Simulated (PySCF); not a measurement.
One molecule, a ladder of functionals, a line

Molecule: `P[SiH2][SiH2]NC`, CH10NPSi2.

Geometry:
```tsv
atom	x (Å)	y (Å)	z (Å)
C1	-2.874	0.509	0.367
N2	-1.596	0.207	-0.233
Si3	-0.140	-0.092	0.658
Si4	1.666	0.057	-0.830
P5	3.569	-0.471	0.293
H6	-3.488	1.137	-0.301
H7	-3.473	-0.384	0.632
H8	-2.724	1.085	1.293
H9	-1.662	-0.182	-1.167
H10	-0.029	0.948	1.728
H11	-0.054	-1.425	1.358
H12	1.817	1.460	-1.327
H13	1.429	-0.824	-2.020
H14	3.220	-1.851	0.417
H15	4.343	-0.678	-0.889
```

GIAO shieldings (ppm, equivalent atoms averaged) in PySCF 2.14.0 with density-fitted response routines on the PBE0-D3(BJ)/def2-SVP geometry, basis pcSseg-1, gas phase, non-relativistic:

```tsv
functional	exact exchange (%)	σ(C1)	σ(N2)	σ(Si3)
BLYP	0	138.3	243.0	369.4
BP86	0	143.1	249.7	378.2
PBE	0	143.7	249.6	379.3
B3LYP	20	143.7	250.7	381.9
PBE0	25	149.6	258.1	394.5
mPW1PW91	25	148.6	256.9	393.0
HF	100	159.6	270.1	434.5
```

Q: Fit each shielding as a line in the percentage of exact exchange.

A: σ(C1) = 142.3 + 0.18 x (rms 2.2 ppm); σ(N2) = 248.5 + 0.23 x (rms 3.0 ppm); σ(Si3) = 375.7 + 0.59 x (rms 4.0 ppm). The functionals also differ in their semilocal parts, which the line can't hold; Hartree–Fock has no correlation at all.

Q: What does the line predict for BHandHLYP (50 %), and what does the run give?

A: σ(C1): 151.3 predicted, 150.2 computed; σ(N2): 260.0 predicted, 259.3 computed; σ(Si3): 405.2 predicted, 400.6 computed ppm.

Time and hardware: 8 timed runs behind this (inputs of 15 atoms) took 8.1 to 23 s of wall time each (median 17 s), on one thread (processor not recorded). Of these: HF/pcSseg-1 NMR shielding, 8.1 s; B3LYP/pcSseg-1 NMR shielding, 16 s; PBE0/pcSseg-1 NMR shielding, 17 s; BHandHLYP/pcSseg-1 NMR shielding, 18 s; PBE/pcSseg-1 NMR shielding, 23 s; BP86/pcSseg-1 NMR shielding, 23 s. Each time covers all that its run computed.
